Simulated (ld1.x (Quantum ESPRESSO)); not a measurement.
LDA (PZ) PAW dataset for promethium (Pm), fully relativistic all-electron reference.

```
Element                 : promethium
Generator               : ld1.x (Quantum ESPRESSO) 7.5
Type                    : PAW
Functional              : LDA (PZ)
Relativity              : fully relativistic
Frozen core             : [Kr] 4d10
Valence charge          : 15
Reference configuration : 4f4 5s2 5p6 5d0 6s0 6p0 (charge +3)
Partial waves           : 5s (bound): rcut 1.75, rcutus 1.90 bohr; 6s (bound, empty): rcut 1.75, rcutus 1.90 bohr; 5p (bound): rcut 0.60, rcutus 0.80 bohr; 6p (bound, empty): rcut 0.60, rcutus 0.80 bohr; 5d (bound, empty): rcut 3.30, rcutus 3.55 bohr; 5d channel at -0.8 Ry: rcut 3.30, rcutus 3.55 bohr; 4f (bound): rcut 0.80, rcutus 1.05 bohr; 4f channel at -1.85 Ry: rcut 0.80, rcutus 1.05 bohr
Local potential         : all-electron potential smoothed inside 2.40 bohr (lloc = -1)
Core correction         : a·sin(br)/r model core inside 0.55 bohr
Augmentation charge     : BESSEL, radius 0.45 bohr
```

Open shells are filled in proportion to 2j + 1 (rel_dist='average').

All-electron outer shells of the reference configuration (LDA (PZ), scalar-relativistic, ld1.x):

```csv
shell,level (eV),outermost node (bohr),outermost maximum (bohr)
4p,-267.43,0.31,0.58
4d,-153.62,0.29,0.60
5s,-69.51,0.70,1.27
5p,-49.23,0.75,1.42
4f,-31.99,–,0.62
5d,-24.47,0.85,1.89
6s,-21.64,1.65,2.97
6p,-16.51,1.90,3.50
```

Problem. Does the generator finish with these settings?

Solution. No. ld1.x (Quantum ESPRESSO) 7.5 stopped with "new_paw_hamiltonian: negative rho": the spherical valence density built from the smooth waves and the augmentation charge turned negative at some radius.

The calculation behind this lasted 0.22 s of wall time on one thread (processor not recorded).
